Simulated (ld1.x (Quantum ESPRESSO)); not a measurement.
**Pseudopotential generation for Th (Z = 90): PAW, BLYP, scalar-relativistic.**

Input for ld1.x (Quantum ESPRESSO) 7.5:

```
&input
   title='Th', zed=90., rel=1, dft='BLYP', iswitch=3,
   config='[Rn] 5f0 6d2 7s0.5 7p0',
   nld=4, rlderiv=3.05, eminld=-9.0, emaxld=5.0, deld=0.04
 /
 &inputp
   pseudotype=3, lpaw=.true., tm=.true., lloc=-1, rcloc=2.50,
   nlcc=.true., new_core_ps=.true.,
   which_augfun='PSQ', rmatch_augfun_nc=.true.,
   file_pseudopw='Th.UPF', file_wfcaegen='ae.wfc', file_wfcncgen='nc.wfc', file_beta='beta', file_chi='chi', file_wfcusgen='us.wfc'
 /
8
6S  1  0   2.00   0.00  2.20  2.30  0.0
7S  2  0   0.50   0.00  2.20  2.30  0.0
6P  2  1   6.00   0.00  2.35  2.80  0.0
7P  3  1   0.00   0.00  2.35  2.80  0.0
5D  3  2  10.00   0.00  1.30  1.70  0.0
6D  4  2   2.00   0.00  1.30  1.70  0.0
5F  4  3   0.00   0.00  1.70  1.80  0.0
5F  4  3   0.00   0.40  1.70  1.80  0.0
 &test
   configts(1)='5d10 5f0 6s2 6p6 6d2 7s0.5 7p0'
 /
```

Command:

```bash
ld1.x < Th.in > Th.out
```

Output (shortened: banner, matrices, multipoles, cross overlaps and the repeated all-electron block are left out):

```
[... start of the log left out ...]
     s(7P/7P) =  1.000000  <r> =   4.7375  <r2> =   25.0136  r(max) =   4.2639

     ------------------------ End of All-electron run ------------------------

     --------------------- Generating PAW atomic setup --------------------

      Generating local potential from pseudized AE potential:
      Matching radius rcloc =   2.5000

      Local pseudo, rcloc= 2.522 Estimated cut-off energy=     3.76 Ry

      Computing core charge for nlcc:

       r > 0.67 : true rho core
      Core charge pseudized with two Bessel functions
      Integrated core pseudo-charge :  25.30
      Wfc-us  6S rcutus= 2.282  Estimated cut-off energy=    10.54 Ry
      Wfc-us  7S rcutus= 2.282  Estimated cut-off energy=    20.82 Ry
      Wfc-us  6P rcutus= 2.788  Estimated cut-off energy=    11.01 Ry
      Wfc-us  7P rcutus= 2.788  Estimated cut-off energy=    20.19 Ry
      Wfc-us  5D rcutus= 1.691  Estimated cut-off energy=    43.96 Ry
      Wfc-us  6D rcutus= 1.691  Estimated cut-off energy=    35.80 Ry
      Wfc-us  5F rcutus= 1.822  Estimated cut-off energy=    47.40 Ry
      Wfc-us  5F rcutus= 1.822  Estimated cut-off energy=    61.01 Ry

     Required augmentation: PSQ   radius:    2.800000

     Q pseudized with Bessel functions
     Expected ecutrho=     286.9874 due to l1=  2   l2=  3

 %%%%%%%%%%%%%%%%%%%%%%%%%%%%%%%%%%%%%%%%%%%%%%%%%%%%%%%%%%%%%%%%%%%%%%%%%%%%%%
     Error in routine new_paw_hamiltonian (1):
     negative rho
 %%%%%%%%%%%%%%%%%%%%%%%%%%%%%%%%%%%%%%%%%%%%%%%%%%%%%%%%%%%%%%%%%%%%%%%%%%%%%%

     stopping ...
```

The run stopped because the spherical valence density built from the smooth waves and the augmentation charge turned negative at some radius.

The run took about 0.28 s on one core of a shared server CPU.
